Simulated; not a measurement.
The numbers below are computed, except where a source is named.
Bk3+, 94 electrons, occupied as [Rn] 5f8. Level of theory: Dirac Kohn-Sham, PW91, spin-unpolarised, spherical densities, point nucleus; open shells fill j = l - 1/2 first (a radial shooting solver on a logarithmic mesh with Libxc functionals).

Unscreened Slater integrals over Kohn-Sham orbitals (cm^-1). Large and small components are both included.

integral          value
F0(5f7/2,5f7/2)  169070
F2(5f7/2,5f7/2)   83470
F4(5f7/2,5f7/2)   54291
F6(5f7/2,5f7/2)   39780
F0(5f7/2,5f5/2)  171340
F2(5f7/2,5f5/2)   84653
F4(5f7/2,5f5/2)   55094
G2(5f7/2,5f5/2)   84532
G4(5f7/2,5f5/2)   55030
G6(5f7/2,5f5/2)   40338
F0(5f7/2,6p3/2)  132340
F2(5f7/2,6p3/2)   57702
G2(5f7/2,6p3/2)   37132
G4(5f7/2,6p3/2)   27518
F0(5f7/2,6p1/2)  147000
G4(5f7/2,6p1/2)   37215
F0(5f5/2,5f5/2)  173710
F2(5f5/2,5f5/2)   85948
F4(5f5/2,5f5/2)   55989
F0(5f5/2,6p3/2)  133300
F2(5f5/2,6p3/2)   57176
G2(5f5/2,6p3/2)   35597
G4(5f5/2,6p3/2)   26563
F0(5f5/2,6p1/2)  148340
G2(5f5/2,6p1/2)   50186
F0(6p3/2,6p3/2)  116670
F2(6p3/2,6p3/2)   64004
F0(6p3/2,6p1/2)  124620
G2(6p3/2,6p1/2)   63330
F0(6p1/2,6p1/2)  135360

Run time: the calculation behind this took 0.34 s of wall time on one thread (processor not recorded).
